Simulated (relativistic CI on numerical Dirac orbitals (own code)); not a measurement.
Inner-shell lines of Pb⁶¹⁺

These numbers are calculated, not measured: Dirac-Coulomb-Breit CI, KLI orbitals optimised for each configuration, QED by a radiative potential, unscaled Slater integrals (own radial code, finite nucleus).

Configurations in the expansion (outside the closed core 1s2 2p6 3s2 3p6): 2s²3d³, 2s3d³4p. Levels of other configurations are missing.

The table holds the strongest lines. The upper levels have an inner-shell vacancy. Auger decay, open to those above the ionisation limit, is not computed, and radiative decays to configurations outside the model are missing too. Absolute energies can be off by a few tenths of a per cent, so close lines can change order. LS names give the leading component, which can be well under half, for lower levels too. Brackets number the levels in order of energy.

```csv
E (eV),Upper,Lower,A (s⁻¹),gA (s⁻¹)
16344.7,2s3d³4p ²H°11/2 [31],2s²3d³ ²H9/2 [4],2.02e+14,2.42e+15
16344.8,2s3d³4p ⁴D°7/2 [44],2s²3d³ ²D5/2 [7],1.97e+14,1.57e+15
16346.8,2s3d³4p ⁴G°11/2 [56],2s²3d³ ⁴F9/2 [9],1.90e+14,2.28e+15
16347.4,2s3d³4p ⁶G°9/2 [55],2s²3d³ ⁴F7/2 [8],1.63e+14,1.63e+15
16348.4,2s3d³4p ²I°13/2 [62],2s²3d³ ²H11/2 [11],2.01e+14,2.82e+15
16352.6,2s3d³4p ²G°9/2 [72],2s²3d³ ²F7/2 [14],1.70e+14,1.70e+15
16354.0,2s3d³4p ⁴G°11/2 [128],2s²3d³ ²G9/2 [17],2.02e+14,2.43e+15
16358.3,2s3d³4p ²F°7/2 [141],2s²3d³ ²D5/2 [19],2.03e+14,1.62e+15
16369.0,2s3d³4p ²G°9/2 [79],2s²3d³ ²H11/2 [11],1.79e+14,1.79e+15
16375.5,2s3d³4p ²F°7/2 [134],2s²3d³ ²G9/2 [17],2.04e+14,1.64e+15
16556.2,2s3d³4p ²G°9/2 [103],2s²3d³ ²H9/2 [4],1.72e+14,1.72e+15
16559.6,2s3d³4p ²H°11/2 [163],2s²3d³ ²H11/2 [11],1.61e+14,1.93e+15
16561.1,2s3d³4p ²G°7/2 [107],2s²3d³ ²H9/2 [4],2.20e+14,1.76e+15
16564.7,2s3d³4p ⁴F°9/2 [212],2s²3d³ ²G9/2 [17],1.69e+14,1.69e+15
16565.2,2s3d³4p ²F°7/2 [213],2s²3d³ ²G9/2 [17],2.18e+14,1.75e+15
16568.6,2s3d³4p ²H°11/2 [117],2s²3d³ ²H9/2 [4],1.59e+14,1.90e+15
16568.9,2s3d³4p ²F°5/2 [207],2s²3d³ ²D3/2 [16],2.74e+14,1.64e+15
16574.8,2s3d³4p ⁴G°11/2 [169],2s²3d³ ⁴F9/2 [9],1.75e+14,2.10e+15
16576.1,2s3d³4p ²I°13/2 [184],2s²3d³ ²H11/2 [11],1.99e+14,2.78e+15
16582.0,2s3d³4p ⁴G°11/2 [214],2s²3d³ ²G9/2 [17],1.97e+14,2.36e+15
```

Cost: the calculation behind this took 0.2 s on one thread (processor not recorded).
